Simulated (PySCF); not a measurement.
Compound: C₇H₆N₂.
Bonds: C1–C2 (aromatic), C2–C3 (aromatic), C3–N4 (aromatic), N4–C5 (aromatic), C5–N6 (aromatic), N6–C7 (aromatic), C7–C8 (aromatic), C8–C9 (aromatic), C1–C9 (aromatic), N4–C8 (aromatic). Hydrogens: H10 on C1; H11 on C2; H12 on C3; H13 on C5; H14 on C7; H15 on C9.

The same species was optimised twice, with GFN2-xTB and with PBE0-D3(BJ)/def2-SVP (PySCF), and the same property calculations (PySCF, gas phase) were run on both structures.

```csv
coordinate,GFN2-xTB,PBE0-D3(BJ)/def2-SVP,change
N4–C5 (Å),1.353,1.366,+0.013
C3–N4 (Å),1.362,1.374,+0.012
C1–C2 (Å),1.420,1.430,+0.010
C8–C9 (Å),1.408,1.417,+0.009
N6–C7 (Å),1.344,1.353,+0.009
C1–C9 (Å),1.361,1.368,+0.007
C7–C8 (Å),1.385,1.391,+0.006
C2–C3 (Å),1.355,1.360,+0.005
N4–C8 (Å),1.399,1.403,+0.004
C5–N6 (Å),1.312,1.315,+0.003
C7–C8–C9 (°),136.4,137.2,+0.8
C3–N4–C5 (°),132.0,131.3,-0.7
N4–C8–C9 (°),118.8,118.2,-0.6
C3–N4–C8 (°),121.6,122.1,+0.5
C1–C9–C8 (°),119.3,119.8,+0.5
N4–C5–N6 (°),111.8,111.5,-0.3
C5–N4–C8 (°),106.4,106.6,+0.2
N4–C8–C7 (°),104.8,104.6,-0.2
```

Rotational constants: A = 4114, B = 1708, C = 1207 MHz (GFN2-xTB) against A = 4064, B = 1687, C = 1192 MHz (PBE0-D3(BJ)/def2-SVP). Point groups within 0.08 Å: Cs and Cs.

On the GFN2-xTB structure: HOMO (eV) -5.86 [PBE0/pcSseg-1]; LUMO (eV) -1.14 [PBE0/pcSseg-1]; dipole (D) 3.43 [PBE0/pcSseg-1]; GIAO shielding of C1 (ppm) 64.2 [PBE0/pcSseg-1]; GIAO shielding of C2 (ppm) 68.3 [PBE0/pcSseg-1]; GIAO shielding of C3 (ppm) 61.5 [PBE0/pcSseg-1]; GIAO shielding of N4 (ppm) 44.6 [PBE0/pcSseg-1]; GIAO shielding of C5 (ppm) 58.0 [PBE0/pcSseg-1]; GIAO shielding of N6 (ppm) -53.7 [PBE0/pcSseg-1]; GIAO shielding of C7 (ppm) 60.3 [PBE0/pcSseg-1]; GIAO shielding of C8 (ppm) 51.3 [PBE0/pcSseg-1].

What do these properties become on the PBE0-D3(BJ)/def2-SVP structure?

```csv
property,level,on GFN2-xTB,on PBE0-D3(BJ)/def2-SVP,change
HOMO (eV),PBE0/pcSseg-1,-5.86,-5.87,-0.01
LUMO (eV),PBE0/pcSseg-1,-1.14,-1.19,-0.05
dipole (D),PBE0/pcSseg-1,3.43,3.46,+0.03
"energy, GFN2-xTB geometry as zero (kcal/mol)",PBE0/pcSseg-1,0.0,-0.4,-0.4
GIAO shielding of C1 (ppm),PBE0/pcSseg-1,64.2,61.8,-2.4
GIAO shielding of C2 (ppm),PBE0/pcSseg-1,68.3,66.7,-1.6
GIAO shielding of C3 (ppm),PBE0/pcSseg-1,61.5,58.4,-3.1
GIAO shielding of N4 (ppm),PBE0/pcSseg-1,44.6,38.7,-5.9
GIAO shielding of C5 (ppm),PBE0/pcSseg-1,58.0,55.5,-2.5
GIAO shielding of N6 (ppm),PBE0/pcSseg-1,-53.7,-54.7,-1.0
GIAO shielding of C7 (ppm),PBE0/pcSseg-1,60.3,59.1,-1.2
GIAO shielding of C8 (ppm),PBE0/pcSseg-1,51.3,49.8,-1.5
```

The heavy atoms differ by 0.012 Å rms after alignment. Among bonds between heavy atoms C3–N4 and N4–C5 change most and about equally (+0.012 to +0.013 Å). Changes are differences of the printed values. Neither structure is proved a minimum here.

Wall time of the runs with 15 atoms in the input: PBE0/pcSseg-1 NMR shielding (2 runs), 22 to 23 s each; PBE0-D3(BJ)/def2-SVP geometry optimisation, 62 s. They ran on one thread (processor not recorded). The times give a sense of scale, and aren't a controlled comparison.
